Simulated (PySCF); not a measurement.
C4H6 (SMILES C1[C@H]2C[C@@H]12), singlet, at a GFN2-xTB geometry; PBE/6-31G*, IEF-PCM(acetonitrile) (PySCF).

Here is a job for PySCF.
```python
from pyscf import gto, scf, dft, solvent

mol = gto.Mole()
mol.atom = '''
    C    -0.00784167    1.11611200    0.31081817
    C     0.00437126   -1.10877415    0.33611934
    C     0.74234133    0.00016550   -0.34377631
    C    -0.73861092   -0.00805308   -0.35162749
    H    -0.01393707    1.17992953    1.39377732
    H    -0.01059335    2.08133280   -0.18052822
    H    -0.00115845   -1.14801157    1.42025042
    H     0.01227604   -2.08489068   -0.13315037
    H     1.50009494   -0.00423893   -1.09685445
    H    -1.48824206   -0.02082279   -1.11269693
'''
mol.basis = '6-31g*'
mol.verbose = 3
mol.build()

mf = dft.RKS(mol)
mf.xc = 'pbe'
mf = mf.PCM()
mf.with_solvent.method = 'IEF-PCM'
mf.with_solvent.eps = 35.688
mf.with_solvent.lebedev_order = 41
mf.kernel()
mf.analyze()
```

What the program printed (banner, timings and long lists left out; the charges that `analyze()` heads "Mulliken" are taken in meta-Löwdin orthogonalised orbitals and differ from plain Mulliken charges):

```
WARN: PCM is an experimental feature. It is still in testing.
Features and APIs may be changed in the future.

converged SCF energy = -155.731720924033
**** MO energy ****
MO #1   energy= -9.89738743041741  occ= 2
MO #2   energy= -9.89725296232126  occ= 2
MO #3   energy= -9.88969707150224  occ= 2
MO #4   energy= -9.88967960583996  occ= 2
MO #5   energy= -0.840310469146906 occ= 2
MO #6   energy= -0.609431879211185 occ= 2
MO #7   energy= -0.511376292385894 occ= 2
MO #8   energy= -0.511332027855451 occ= 2
MO #9   energy= -0.459199385080098 occ= 2
MO #10  energy= -0.377623236517193 occ= 2
MO #11  energy= -0.374734492942893 occ= 2
MO #12  energy= -0.308949697240954 occ= 2
MO #13  energy= -0.274992767753409 occ= 2
MO #14  energy= -0.26171352666015  occ= 2
MO #15  energy= -0.206354790618152 occ= 2
MO #16  energy= 0.0778327199444808 occ= 0
MO #17  energy= 0.096051498937701  occ= 0
MO #18  energy= 0.115333349493804  occ= 0
MO #19  energy= 0.132659254830059  occ= 0
MO #20  energy= 0.134428428219859  occ= 0
MO #21  energy= 0.156713241165073  occ= 0
MO #22  energy= 0.167292066052472  occ= 0
MO #23  energy= 0.183020626570858  occ= 0
 ** Mulliken atomic charges  **
charge of    0C =     -0.21163
charge of    1C =     -0.21163
charge of    2C =     -0.12732
charge of    3C =     -0.12732
charge of    4H =      0.09521
charge of    5H =      0.11228
charge of    6H =      0.09521
charge of    7H =      0.11228
charge of    8H =      0.13146
charge of    9H =      0.13146
Dipole moment(X, Y, Z, Debye):  0.00459, -0.00969, -0.85576
```
